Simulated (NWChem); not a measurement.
|  | SMILES | formula | geometry optimised at |
|---|---|---|---|
| A | OB(F)C#C | C2H2BFO | PBE-D3(BJ)/def2-SVP |
| B | [Be]([SeH])[I] | BeHSeI | PBE0/def2-SVP |
| C | Cl[Se]Br | SeBrCl | PBE0/def2-SVP |
| D | Cl[SiH2]N | SiNH4Cl | B3LYP/6-31G* (spherical d) |

Problem. Rank by lowest singlet excitation energy, lowest first, as NWChem gives it at PBE/def2-SVP, full TDDFT; def2 core potentials past Kr. Flexible species stand in one conformer each, which need not be the lowest.

Solution. C (2.27 eV), B (4.27 eV), A (5.35 eV), D (6.68 eV)
